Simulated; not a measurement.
Geometry optimisation, DFT PBEsol, scalar-relativistic, plane waves, PAW.

Input:

```yaml
crystal:
  lattice:
    - [7.53, 0.0, 0.0]
    - [-3.765, 6.521171, 0.0]
    - [0.0, 0.0, 11.0]
  atoms:
    - { symbol: B, position: [0.0, 0.0, 0.09090909] }
    - { symbol: "N", position: [0.22222222, 0.11111112, 0.09090909] }
    - { symbol: B, position: [1.0e-08, 0.33333335, 0.09090909] }
    - { symbol: "N", position: [0.22222223, 0.44444446, 0.09090909] }
    - { symbol: B, position: [1.0e-08, 0.6666667, 0.09090909] }
    - { symbol: "N", position: [0.22222224, 0.77777781, 0.09090909] }
    - { symbol: B, position: [0.33333333, 0.0, 0.09090909] }
    - { symbol: "N", position: [0.55555556, 0.11111112, 0.09090909] }
    - { symbol: B, position: [0.33333334, 0.33333335, 0.09090909] }
    - { symbol: "N", position: [0.55555557, 0.44444446, 0.09090909] }
    - { symbol: B, position: [0.33333335, 0.6666667, 0.09090909] }
    - { symbol: "N", position: [0.55555557, 0.77777781, 0.09090909] }
    - { symbol: B, position: [0.66666667, 0.0, 0.09090909] }
    - { symbol: "N", position: [0.88888889, 0.11111112, 0.09090909] }
    - { symbol: B, position: [0.66666667, 0.33333335, 0.09090909] }
    - { symbol: "N", position: [0.8888889, 0.44444446, 0.09090909] }
    - { symbol: B, position: [0.66666668, 0.6666667, 0.09090909] }
    - { symbol: "N", position: [0.88888891, 0.77777781, 0.09090909] }
    - { symbol: S, position: [0.94444446, 0.72222225, 0.25363636] }
    - { symbol: H, position: [0.85185187, 1.03703708, 0.17454545] }
    - { symbol: H, position: [0.80133201, 0.7752401, 0.29] }
basis:
  ecutwfc: 420.0
kpoints:
  mp_grid: { grid: [2, 2, 1] }
hamiltonian:
  xc: pbesol
scf:
  occupations: { method: fermi_dirac, width: 0.02 }
  lower_state_search: "off"
relax:
  f_tol: 0.03
  max_steps: 60
  adjacent_minimum: "off"
```

Run as:

```bash
$ dft run input.yaml --threads 1 --pin off --max-ram 3072MiB --backend cpu --events-out ev --progress --plain --runs-dir out
```

Task: Where does it end, and by what steps?

Result: The run converged. The force dipped under the threshold on the way, but the program's further checks kept it going. Limits of this set-up: slab without dipole correction, no dispersion correction for a molecule that may bind weakly. After 13 steps the energy has fallen by 5.757 eV; H21 moved furthest, 1.56 Å. The start is strongly strained (largest force component 9 eV/Å), so its close contacts needn't be bonds. Parted: N18–S19.

```tsv
step	energy less start (eV)	largest force component (eV/Å)	accepted
0	0.0000	8.837	yes
1	-2.9109	5.758	yes
2	-4.7634	2.066	yes
3	-5.3357	0.923	yes
4	-5.5559	0.462	yes
5	-5.6208	0.331	yes
6	-5.6639	0.426	yes
7	-5.7035	0.253	yes
8	-5.7301	0.137	yes
9	-5.7474	0.087	yes
10	-5.7557	0.031	yes
11	-5.6726	1.396	no
12	-5.7563	0.013	yes
13	-5.7569	0.023	yes
```

```xyz
21
Lattice="7.5300 0.0000 0.0000 -3.7650 6.5212 0.0000 0.0000 0.0000 11.0000" Properties=species:S:1:pos:R:3
B -0.028 0.007 0.947
N 1.177 0.775 0.893
B -1.348 2.293 0.946
N -0.080 2.952 0.892
B -2.577 4.407 1.350
N -1.320 5.133 0.899
B 2.433 0.033 0.844
N 3.686 0.775 0.800
B 1.177 2.227 0.895
N 2.431 2.951 0.895
B -0.095 4.412 0.844
N 1.174 5.126 0.800
B 4.887 0.022 0.873
N 6.191 0.774 1.177
B 3.694 2.233 0.875
N 4.937 2.939 0.938
B 2.441 4.404 0.875
N 3.674 5.127 0.939
S 5.095 4.486 3.350
H 2.404 7.283 2.222
H 3.950 3.819 3.646
```

Whether the end is a true minimum wasn't checked by a vibrational analysis.

Time of the run: 100 s on 1 thread of Arm Neoverse V1 (shared host), peak memory 0.65 GiB.
